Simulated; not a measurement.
The numbers below are computed, except where a source is named.
Species: At I. Configuration: [Hg] 6p5. Level of theory: scalar-relativistic Kohn-Sham, Wu-Cohen GGA, spin-polarised, spherical densities, finite nucleus; open shells are filled with parallel spins first (spin-orbit coupling, left out, can overturn this in heavy ions); Fermi nuclear charge, rms radius 5.5391 fm (a radial shooting solver on a logarithmic mesh with Libxc functionals).

Normalised radial functions P(r) = r R(r), r in bohr:

r	6p down
0.0005919	0.0005
0.0008021	0.0008
0.001087	0.0013
0.001473	0.0021
0.001997	0.0034
0.002706	0.0055
0.003697	0.0091
0.005011	0.0146
0.006791	0.0230
0.009203	0.0355
0.01247	0.0527
0.0169	0.0741
0.02291	0.0957
0.03105	0.1081
0.04208	0.0954
0.05703	0.0415
0.07791	-0.0538
0.1056	-0.1383
0.1431	-0.1291
0.1939	0.0164
0.2628	0.1889
0.3562	0.1735
0.4828	-0.0828
0.6543	-0.3200
0.8867	-0.2296
1.202	0.1704
1.629	0.5641
2.225	0.6977
3.016	0.5633
4.087	0.3220
5.539	0.1317
7.507	0.0363

6p down: eigenvalue -6.398 eV, 4 radial nodes at r = 0.0660, 0.189, 0.445, 1.07 bohr, <r> = 2.63 bohr, 90 % of the charge inside 3.95 bohr.

Run time: the run behind this needed 0.35 s (wall time) on one thread (processor not recorded).
